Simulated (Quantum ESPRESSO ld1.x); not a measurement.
The numbers below are computed, except where a source is named.
Fr50+, 37 electrons, occupied as [Ar] 3d10 4s2 4p5 4d1 5s1 (not the ground configuration). Code: ld1.x of Quantum ESPRESSO 7.5. Model: scalar-relativistic Kohn-Sham, LDA (Slater exchange, Perdew-Zunger correlation), spin-polarised, spherical densities, point nucleus; open shells are filled with parallel spins first.

Unscreened Slater integrals over Kohn-Sham orbitals (cm^-1). They are taken over the spin-up orbitals.

\begin{tabular}{lr}
integral & value \\ \hline
F0(5s,5s) & 363600 \\
F0(5s,4d) & 429680 \\
G2(5s,4d) & 49286 \\
F0(5s,4p) & 428580 \\
G1(5s,4p) & 45161 \\
F0(5s,4s) & 432310 \\
G0(5s,4s) & 33569 \\
F0(4d,4d) & 602520 \\
F2(4d,4d) & 305910 \\
F4(4d,4d) & 208820 \\
F0(4d,4p) & 598070 \\
F2(4d,4p) & 304700 \\
G1(4d,4p) & 376090 \\
G3(4d,4p) & 242000 \\
F0(4d,4s) & 609570 \\
G2(4d,4s) & 302340 \\
F0(4p,4p) & 595700 \\
F2(4p,4p) & 308730 \\
F0(4p,4s) & 606630 \\
G1(4p,4s) & 406990 \\
F0(4s,4s) & 618770 \\
\end{tabular}

Derived for the open shells (J is the average intra-shell exchange parameter used in DFT+U). 4p: J = F2/5 = 61750 cm^-1. 4d: Racah B = F2/49 - 5 F4/441 = 3875 cm^-1, C = 35 F4/441 = 16570 cm^-1, C/B = 4.28, F4/F2 = 0.683, J = (F2 + F4)/14 = 36770 cm^-1.

Run time: the run behind this took 1.6 s (wall time) on one thread (processor not recorded).
